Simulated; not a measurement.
Input file for CH₄O₂SSi (`OC(=S)O[SiH3]`):

```yaml
crystal:
  periodic: [false, false, false]
  atoms:
    - {symbol: O, position_ang: [-1.891153, 1.284576, 0.296555]}
    - {symbol: C, position_ang: [-0.727500, 0.673595, 0.439651]}
    - {symbol: S, position_ang: [0.249275, 0.814883, 1.753863]}
    - {symbol: O, position_ang: [-0.468153, -0.057123, -0.613753]}
    - {symbol: Si, position_ang: [0.974841, -0.954299, -0.690916]}
    - {symbol: H, position_ang: [-2.034840, 1.807502, 1.096057]}
    - {symbol: H, position_ang: [2.142497, -0.050293, -0.665934]}
    - {symbol: H, position_ang: [0.836375, -1.598419, -2.016518]}
    - {symbol: H, position_ang: [1.007159, -1.966721, 0.383897]}
basis:
  gaussian: {orbitals: def2-TZVPP}
correlation: {method: ccsd_t}
```

```sh
$ dft run in.yaml --threads 4 --pin off --events-out ev --progress --plain --max-ram 10444MiB
```

The program prints (abridged):

```
Functional definition: HF
1400 factors; integrals over basis functions are off by at most 1.0e-3 eV
mean field evaluation 1: about -23847.8185 eV, gradient 4.0e1 eV
mean field evaluation 2: about -23848.1722 eV, gradient 4.1e1 eV
mean field evaluation 4: about -23851.6063 eV, gradient 4.0e0 eV
mean field evaluation 8: about -23851.6721 eV, gradient 2.7e-1 eV
mean field -23851.67259892 eV, -876.5328007661 hartree, gradient 6.4e-6 eV, S^2 0.000000; 0 other end points of the search recorded, 0 dependent functions left out
13 core orbitals not correlated: weight in the atoms' cores, before any rotation towards them, 1.000 or more for the frozen orbitals, at most 0.000 for the correlated occupied ones
reference -23851.67259892 eV, -876.5328007661 hartree; 15, 15 occupied and 205, 205 virtual orbitals, 1400 factors
second order -25.02535190 eV of doubles, -0.00000000 eV of singles
cycle   1  -25.06647199 eV  change   -4.1e-2 eV  update   1.3e-1
cycle   2  -25.76347016 eV  change   -7.0e-1 eV  update   3.9e-2
cycle   3  -25.93616153 eV  change   -1.7e-1 eV  update   2.1e-2
cycle   4  -25.91152231 eV  change    2.5e-2 eV  update   5.7e-3
cycle   5  -25.91020338 eV  change    1.3e-3 eV  update   2.6e-3
cycle   6  -25.91089275 eV  change   -6.9e-4 eV  update   8.5e-4
cycle   7  -25.91025565 eV  change    6.4e-4 eV  update   4.0e-4
cycle   8  -25.91035148 eV  change   -9.6e-5 eV  update   1.7e-4
cycle   9  -25.91048949 eV  change   -1.4e-4 eV  update   5.8e-5
cycle  10  -25.91046373 eV  change    2.6e-5 eV  update   1.9e-5
perturbative correction -1.14767958 eV, -0.0421764466 hartree
Total energy: -23878.73074224 eV, -877.5271691921 hartree
```

It took 120 s on 4 threads of an Arm Neoverse V1 on a shared host, with 4.1 GiB of host memory at the peak.

MP2 recovers 92.5 % of the CCSD(T) correlation energy and the triples give 4.2 %; T1 = 0.0159.
